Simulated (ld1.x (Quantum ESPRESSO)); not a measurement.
## Building the RRKJ potential for polonium (Po) (PBE, fully relativistic).

* Element: polonium (Po)
* Generator: ld1.x (Quantum ESPRESSO) 7.5
* Type: norm-conserving RRKJ (Kleinman–Bylander form)
* Functional: PBE
* Relativity: fully relativistic
* Frozen core: [Xe] 4f14 5d10
* Valence charge: 6
* Reference configuration: 6s2 6p4
* Partial waves: 6s (bound): rc 1.75 bohr; 6p (bound): rc 2.45 bohr
* Local potential: all-electron potential smoothed inside 1.65 bohr (lloc = -2)
* Core correction: Bessel-smoothed model core inside 1.55 bohr

Open shells are filled in proportion to 2j + 1 (rel_dist='average').

(1) Does the generator finish with these settings?

Answers

(1) No. ld1.x (Quantum ESPRESSO) 7.5 stopped with "compute_phi: phi has nodes before r_c": the RRKJ expansion in Bessel functions gave a pseudo-wave with a node inside its radius. Before that it printed "This function has    1 nodes for 0 < r <    1.767".

Timing: the calculation behind this lasted 0.21 s of wall time on one thread (processor not recorded).
